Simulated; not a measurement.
Input (RI-MP2/def2-QZVPP): A basis named .json is the Basis Set Exchange file of that set.

Input:
```yaml
crystal:
  periodic: [false, false, false]
  atoms:
    - {symbol: O, position_ang: [-0.00000000, -0.00000000, -1.58507744]}
    - {symbol: Te, position_ang: [0.00000000, 0.00000000, 0.24385807]}
basis:
  gaussian:
    orbitals: def2-QZVPP.json
    fitting: {mean_field: def2-universal-jkfit, correlation: def2-QZVPP-RIFIT.json}
magnetization: {spin_polarized: true, initial_magnetization: 2}
correlation: {method: mp2, electrons: outside_noble_gas}
```

Output:

```
WARN dft: RAYON_NUM_THREADS=1 ignored (pool sized by the plan → 1); use --threads N
Functional definition: HF
integrals: 0.06 GiB planned
295 factors; integrals over basis functions are off by at most 1.2e0 eV
417 factors; integrals over basis functions are off by at most 8.4e-1 eV
mean field: 0.27 GiB planned
mean field evaluation 1: about -9298.7891 eV, gradient 2.9e1 eV
mean field evaluation 2: about -9296.9042 eV, gradient 3.8e1 eV
mean field evaluation 4: about -9302.2799 eV, gradient 1.4e0 eV
mean field evaluation 8: about -9302.3055 eV, gradient 4.0e-2 eV
mean field evaluation 16: about -9302.3056 eV, gradient 1.2e-3 eV
mean field evaluation 32: about -9302.3932 eV, gradient 5.0e-1 eV
mean field evaluation 64: about -9302.3932 eV, gradient 5.0e-1 eV
mean field evaluation 96: about -9302.3056 eV, gradient 1.2e-5 eV
mean field -9302.39684006 eV, -341.8567784810 hartree, gradient 2.9e-6 eV, S^2 2.058385; 12 other end points of the search recorded, 0 dependent functions left out
10 core orbitals not correlated
reference -9302.39684006 eV, -341.8567784810 hartree; 7, 5 occupied and 122, 124 virtual orbitals, 417 factors
second order -9.60581800 eV of doubles, -0.00000000 eV of singles
Total energy: -9312.00265805 eV, -342.2097857813 hartree
```
